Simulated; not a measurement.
System: BNH₅Cl, charge 0, singlet. BNH5Cl (SMILES BCl.N).
B3LYP-D3(BJ)/def2-TZVP minimum from the program:
```
B
H 1 1.1990
H 1 1.1990 2 115.90
N 1 1.6368 2 106.19 3 -117.62
H 4 1.0176 1 111.45 2 61.95
H 4 1.0176 5 108.82 1 -121.54
H 4 1.0176 5 108.82 6 -116.92
Cl 1 1.8715 2 111.98 3 130.14
```

Quantity: atomisation energy (electronic, to ground-state atoms), in kcal/mol. Open shells are spin-unrestricted; no spin-orbit coupling. CBS(X,Y): correlation extrapolated as X^-3, Hartree-Fock from the larger set. A bracket is a step between two methods taken in the basis named. The functionals are non-relativistic, so their misses hold any scalar relativity. Double hybrids freeze cores in their MP2 part. 'core' is core correlation in cc-pwCVTZ (1s frozen past Ne), 'X2C' scalar relativity in cc-pVTZ-DK, both at CCSD(T). Where a partner has so few electrons that a lower coupled-cluster level is exact, that level stands in.

CCSD(T)/CBS(cc-pV(T+d)Z,cc-pV(Q+d)Z) + [CCSDT(Q) - CCSD(T)]/cc-pV(D+d)Z + core + X2C gives 627.5 kcal/mol.

Question: How far off this value is PBE/def2-TZVPD, in which direction, and which of these levels come nearer: r2SCAN/def2-TZVPD, B3LYP/def2-TZVPD, PBE0/def2-TZVPD, wB97M-V/def2-TZVPD, B2PLYP/def2-TZVPD, CCSD(T)/CBS(cc-pV(T+d)Z,cc-pV(Q+d)Z) + core + X2C?

Answer: PBE gives 631.6 kcal/mol, 4.1 kcal/mol above it. Differences of the others: r2SCAN/def2-TZVPD -2.3; B3LYP/def2-TZVPD -4.4; PBE0/def2-TZVPD -3.7; wB97M-V/def2-TZVPD 1.7; B2PLYP/def2-TZVPD -9.6; CCSD(T)/CBS(cc-pV(T+d)Z,cc-pV(Q+d)Z) + core + X2C -0.4 kcal/mol. Nearer than PBE: r2SCAN/def2-TZVPD, PBE0/def2-TZVPD, wB97M-V/def2-TZVPD, CCSD(T)/CBS(cc-pV(T+d)Z,cc-pV(Q+d)Z) + core + X2C.
